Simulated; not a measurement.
Program: an electronic-structure code. Geometries: PBE0-D4/def2-TZVP. ΔE: electronic, gas phase. CBS: MP2 limit from def2 TZ/QZ plus the TZ coupled-cluster correction, frozen cores. Functionals use def2-TZVPP. HSE06 is defined as in plane-wave codes. Each species was taken in one conformer, which may not be the lowest.

Consider the ligand exchange at a B–N bond: `BNCC=C` + `N[SiH2]F` → `BN[SiH2]F` + `C=CCN`.

| level | ΔE (eV) |
| --- | --- |
| PBE-QIDH | 0.34 |
| HSE06 | 0.35 |
| LC-ωPBE | 0.36 |
| RPA@PBE/def2-TZVPP | 0.29 |
| CCSD(T)/def2-TZVPP | 0.32 |
| HF/def2-QZVPP | 0.26 |
| HF/CBS(def2) | 0.26 |
| CCSD/CBS(def2) | 0.32 |

(1) What does CCSD(T)/CBS give? (Estimate.)

Largest T1 diagnostic among the species: 0.012.

Answers

(1) The calculation gave: +0.33 eV. The listed levels differ from it by 0.01, 0.02, 0.03, -0.04, -0.01, -0.07, -0.07, -0.01 eV.

In def2-TZVPP, CCSD(T) changes the Hartree–Fock value by +0.06 eV (the triples alone add +0.01 eV) and MP2 changes it by +0.08 eV. From BLYP to BHLYP (50 % exact exchange), in def2-TZVPP and without D4, ΔE moves by −0.04 eV. Leaving LDA and LC-ωPBE aside and taking each functional with its dispersion term where it has one, the values, not all of them listed here, spread over 0.05 eV, from BHLYP-D4 to PBE-D4. LDA lies +0.08 eV from PBE without D4.

CCSD(T)/CBS has its own doubt, a few kJ/mol and more with outer-core shells, so smaller differences from it don't rank the levels.

Wall-clock times of runs on species here (7 to 13 atoms): PBE0-D4/def2-TZVPP single point (4 runs), 1.8 to 2.7 s each; LC-wPBE/def2-TZVPP single point (2 runs), 2.2 to 2.5 s each; PBE0-D4/def2-TZVP relaxation (4 runs), 12 to 29 s each; PBE0-D4/def2-TZVP vibrational analysis (4 runs), 43 s to 2.8 min each. They ran on 2 to 4 threads of Arm Neoverse V1 or Arm Neoverse V2 (where recorded). Some hosts were shared, so the times are rough. The program was a development build.
